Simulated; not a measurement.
CH3BO (SMILES B.[C-]#[O+]) moved off its minimum; all values from the program, cores frozen in correlated methods.
(charge 0, multiplicity 1)
```xyz
6

B     -1.45694    -0.20462    -0.45486
H     -2.00708    -0.57646     0.56553
H     -1.60240     1.01789    -0.83060
H     -1.21809    -0.87549    -1.56965
O      1.35388    -0.08718     0.36540
C      0.38335    -0.01702    -0.04730
```

Problem. Give the forces (eV/Å), the total energy and the dipole at CCSD(T)/cc-pVTZ.

Solution. 
```tsv
atom	Fx	Fy	Fz
B1	1.618	1.382	-2.443
H2	0.540	-0.086	-0.479
H3	-0.140	-1.365	0.669
H4	-0.662	0.513	1.939
O5	10.855	-0.510	4.183
C6	-12.213	0.065	-3.868
```
Energy -139.6884 hartree, dipole 2.50 D.
